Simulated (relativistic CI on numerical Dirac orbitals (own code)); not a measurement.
## At⁵¹⁺: sensitivity of the levels to the model

Base calculation: Dirac-Coulomb-Breit CI, orbitals from a KLI potential per configuration, a model potential for QED, unscaled Slater integrals.

CI space (outside the closed core [Ar] 3d10): 4s²4p⁴, 4s4p⁵, 4s²4p³4d, 4p⁶, 4s²4p³4f, 4s4p⁴4d, 4s4p⁴4f, 4p⁵4d, 4s²4p²4d4f, 4s4p³4d², 4p⁵4f, 4p⁴4d², 4p³4d³, 4p³4d²4f. Double excitations out of closed p, d and f shells are left out; levels of such configurations are missing from the list, as are those of other unlisted configurations, and high levels can miss mixing partners.

Variants: (1) only the first 3 configurations; (2) one mean potential for all configurations. Shifts of the energy above 4s²4p⁴ ³P2, in eV, for the lowest level and the first level of each name with at least 55 % of one term (blank where a level changes its place among those of its configuration and J or its character, or is not in the variant):

| Level | Base | Δ(1) | Δ(2) |
| --- | --- | --- | --- |
| 4s²4p⁴ ³P2 | 0.000 | 0.000 | 0.000 |
| 4s²4p⁴ ¹S0 | 12.415 | -0.759 | -0.002 |
| 4s²4p³4d ³P°0 | 195.041 | +1.467 | -0.007 |
| 4s²4p⁴ ³P1 | 196.574 | +0.470 | +0.005 |
| 4s²4p⁴ ¹D2 | 202.111 | +0.768 | +0.004 |
| 4s4p⁵ ³P°2 | 327.624 | +1.936 | +0.044 |
| 4s²4p⁴ ³P0 | 403.564 | +1.288 | +0.008 |
| 4s²4p³4d ³G°5 | 433.429 | +1.706 | -0.015 |
| 4s4p⁵ ³P°0 | 527.202 | +3.066 | +0.043 |
| 4s4p⁴4d ³D1 | 537.592 |  | +0.033 |
| 4s4p⁴4d ³P0 | 541.239 |  | +0.033 |
| 4s4p⁴4d ⁵F5 | 556.639 |  | +0.024 |

At this charge energies of transitions that change n are usually good to better than 1 %, and those within a shell (Δn = 0) to a few per cent.

Ionisation energy from the two ground configurations alone: base 2976.36 eV. The NIST ASD value (theoretical) is 2977 eV.

LS names give the leading component of a level, which can be under half, so a name can repeat, a term be missing and a line seem to break the LS rules.

Cost: 3 timed runs behind this needed 0.096 to 1.7 s of wall time each, on one thread of Intel Xeon 6975P-C (Granite Rapids). The hosts were shared with other jobs, which can slow a run.
